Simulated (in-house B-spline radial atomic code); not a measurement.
Ionisation energies along the 4-electron series, configuration [He] 2s2, as differences of self-consistent energies. NIST's values go from ground level to ground level; the uncertainty of those that are theory runs from under 0.1 % in few-electron ions to several per cent in heavy many-electron ones. Computed with an all-electron radial atomic-structure program (B-spline basis): non-relativistic Hartree-Fock, average of the configuration, point nuclei.

This level leaves out relativity, spin-orbit splitting included, which matters for heavy ions.

| ion | configuration after | ionisation energy (eV) | IE/(q+1)² (eV) | -ε less Coulomb ΔSCF (eV) | tabulated value (eV) | tabulated kind | computed minus tabulated (eV) |
| --- | --- | --- | --- | --- | --- | --- | --- |
| Pt74+ | [He] 2s1 | 19543.0 | 3.4743 | 0.28014 | 21840 | tabulated theory | -2297 |
| Au75+ | [He] 2s1 | 20062.1 | 3.4734 | 0.28013 | 22500 | tabulated theory | -2438 |
| Hg76+ | [He] 2s1 | 20588.0 | 3.4724 | 0.28011 | 23170 | tabulated theory | -2582 |
| Tl77+ | [He] 2s1 | 21120.7 | 3.4715 | 0.2801 | 23850 | tabulated theory | -2729 |
| Pb78+ | [He] 2s1 | 21660.3 | 3.4706 | 0.28008 | 24550 | tabulated theory | -2890 |
| Bi79+ | [He] 2s1 | 22206.6 | 3.4698 | 0.28007 | 25260 | tabulated theory | -3053 |
| Po80+ | [He] 2s1 | 22759.7 | 3.4689 | 0.28005 | 25990 | tabulated theory | -3230 |
| At81+ | [He] 2s1 | 23319.6 | 3.4681 | 0.28004 | 26730 | tabulated theory | -3410 |
| Rn82+ | [He] 2s1 | 23886.3 | 3.4673 | 0.28003 | 27490 | tabulated theory | -3604 |
| Fr83+ | [He] 2s1 | 24459.9 | 3.4665 | 0.28001 | 28260 | tabulated theory | -3800 |
| Ra84+ | [He] 2s1 | 25040.2 | 3.4658 | 0.28 | 29050 | tabulated theory | -4010 |
| Ac85+ | [He] 2s1 | 25627.3 | 3.465 | 0.27999 | 29850 | tabulated theory | -4223 |
| Th86+ | [He] 2s1 | 26221.3 | 3.4643 | 0.27998 | 30680 | tabulated theory | -4459 |

Cost: 26 timed runs behind this took 0.01 to 0.06 s of wall time each (median 0.02 s), on one thread (processor not recorded).
